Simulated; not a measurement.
Results of a calculation; reference values are marked as such.
Polarisability of neutral chromium, [Ar] 3d5 4s1, at imaginary frequency. Level of theory: non-relativistic Kohn-Sham, LDA (Slater exchange, Perdew-Wang correlation), spin-polarised, spherical densities, point nucleus; open shells are filled with parallel spins first (a radial shooting solver on a logarithmic mesh with Libxc functionals). Response by self-consistent Sternheimer equations with the Hartree and adiabatic LDA kernel.

w (hartree),alpha1(iw) (bohr^3)
0.00266,68.28
0.0143,67.62
0.0360,64.18
0.0697,55.32
0.118,41.71
0.186,28.11
0.280,17.95
0.413,11.32
0.605,7.123
0.892,4.428
1.35,2.650
2.12,1.454
3.59,0.6749
6.94,0.2338
17.5,0.04813

Static values: alpha1 = 68.31 bohr^3 (10.12 angstrom^3; uncoupled 106.3). C6 = 561.7, triple-dipole C9 = 26990 atomic units. One-pole (London) frequency 4 C6 / (3 alpha1^2) = 0.161 hartree, against 0.146 for minus the highest occupied eigenvalue. The dipole shielding factor is 1.000, as the force sum rule N/Z = 1.000 demands. Recommended static value: 83 bohr^3 (Schwerdtfeger and Nagle, 2023 table).

The calculation behind this took 0.74 s of wall time on one thread (processor not recorded).
